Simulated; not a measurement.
Results of a calculation; reference values are marked as such.
Dy IV, configuration [Xe] 4f9.

Level of theory: scalar-relativistic Kohn-Sham, BLYP, spin-polarised, spherical densities, finite nucleus; open shells are filled with parallel spins first (spin-orbit coupling, left out, can overturn this in heavy ions); Fermi nuclear charge, rms radius 5.2218 fm (a radial shooting solver on a logarithmic mesh with Libxc functionals).

Energy parts (Ry):
part                       energy
total                 -24311.1966
kinetic                26225.0629
electron-nucleus      -59341.8605
Hartree                 9331.6152
exchange-correlation    -526.0142

Orbitals (lengths in bohr, moments of r in powers of bohr; r(max) is where P^2 peaks):
| orbital | occ. | eigenvalue (Ry) | r(max) |
|---|---|---|---|
| 1s up | 1 | -3946.035 | 0.01338 |
| 1s down | 1 | -3946.035 | 0.01338 |
| 2s up | 1 | -659.1101 | 0.07604 |
| 2s down | 1 | -659.1065 | 0.07604 |
| 2p up | 3 | -585.1763 | 0.06168 |
| 2p down | 3 | -585.1738 | 0.06168 |
| 3s up | 1 | -148.6408 | 0.2155 |
| 3s down | 1 | -148.4903 | 0.2154 |
| 3p up | 3 | -125.9397 | 0.2117 |
| 3p down | 3 | -125.7898 | 0.2116 |
| 3d up | 5 | -96.70348 | 0.1730 |
| 3d down | 5 | -96.58848 | 0.1729 |
| 4s up | 1 | -31.43800 | 0.4938 |
| 4s down | 1 | -31.10150 | 0.4938 |
| 4p up | 3 | -23.95309 | 0.5157 |
| 4p down | 3 | -23.62170 | 0.5156 |
| 4d up | 5 | -13.75451 | 0.5339 |
| 4d down | 5 | -13.43047 | 0.5338 |
| 5s up | 1 | -5.80727 | 1.142 |
| 5s down | 1 | -5.65270 | 1.151 |
| 5p up | 3 | -3.97721 | 1.292 |
| 5p down | 3 | -3.86401 | 1.306 |
| 4f up | 7 | -2.65262 | 0.5332 |
| 4f down | 2 | -2.36634 | 0.5355 |
| 5d up | 0 | -1.85051 | 1.748 |
| 5d down | 0 | -1.80282 | 1.787 |
| 6s up | 0 | -1.73556 | 2.805 |
| 6s down | 0 | -1.71356 | 2.837 |

The highest occupied level is 4f down at -32.196 eV. Summed over all electrons, <r^2> = 34.28 bohr^2, which gives a Langevin (diamagnetic) susceptibility term of -27.1 x 10^-6 cm^3/mol. Spin moment in Bohr magnetons: 5. The density falls to 0.001 e/bohr^3 at r = 3.20 bohr. For comparison, the ionisation energy in NIST's Atomic Spectra Database is 41.2 eV (semi-empirical). In exact Kohn-Sham theory the highest level is minus the ionisation energy, but local and semilocal functionals leave it too shallow, through self-interaction and a potential that decays too fast; potentials with the right tail come closer. The electron density at the nucleus is 7.78e+05 e/bohr^3 (large components only).

Cost: the run behind this took 0.22 s (wall time) on one thread (processor not recorded).
